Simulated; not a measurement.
Species: Sn III. Configuration: [Kr] 4d10 5s2 (the NIST ground configuration).

Calculated with a radial shooting solver on a logarithmic mesh with Libxc functionals: scalar-relativistic Kohn-Sham, PBE, spin-polarised, spherical densities, finite nucleus; Fermi nuclear charge, rms radius 4.6519 fm.

Energy parts (eV):
| part | energy |
|---|---|
| total | -168065.025 |
| kinetic | 175465.109 |
| electron-nucleus | -405572.430 |
| Hartree | 66513.706 |
| exchange-correlation | -4471.411 |

Orbitals (lengths in bohr, moments of r in powers of bohr; <r^-3> diverges for s and p1/2):
orbital  occ.  eigenvalue (eV)  <r^-3>
1s          2        -29030.09       -
2s          2        -4397.440       -
2p          6        -3949.522    4696
3s          2        -862.7195       -
3p          6        -716.3248   869.5
3d         10        -490.9344   119.6
4s          2        -151.3784       -
4p          6        -107.1540   156.5
4d         10         -43.2093   14.66
5s          2         -26.0907       -

The highest occupied level is 5s at -26.091 eV. For comparison, the ionisation energy in NIST's Atomic Spectra Database is 30.506 eV (measured). In exact Kohn-Sham theory the highest level is minus the ionisation energy, but local and semilocal functionals leave it too shallow, through self-interaction and a potential that decays too fast; potentials with the right tail come closer.

Cost: the calculation behind this took 0.15 s on one thread (processor not recorded).
